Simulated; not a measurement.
Results of a calculation; reference values are marked as such.
Task: All-electron atom: At70+ in [Ne] 3s2 3p3 (the NIST ground configuration). Level of theory: Dirac Kohn-Sham, relativistic LDA (MacDonald-Vosko exchange, VWN5 correlation), spin-unpolarised, spherical densities, finite nucleus; open shells fill j = l - 1/2 first; Fermi nuclear charge, rms radius 5.5391 fm (a radial shooting solver on a logarithmic mesh with Libxc functionals).

Spin-orbit splittings of the eigenvalues, e(l+1/2) - e(l-1/2), with zeta = 2 splitting/(2l+1) and mean radii in bohr:

| shell | occ. | splitting (eV) | zeta (eV) | <r> j=l-1/2 | <r> j=l+1/2 |
|---|---|---|---|---|---|
| 2p | 6 | 2619 | 1746 | 0.05161 | 0.06056 |
| 3p | 3 | ? | ? | 0.1440 | 0.1574 |
| 3d | 0 | 161.4 | 64.58 | 0.1341 | 0.1382 |

Estimate the 3p splitting.

Result: 705.9 eV (zeta = 470.6 eV).

Cost: the run behind this took 0.04 s of wall time on one thread (processor not recorded).
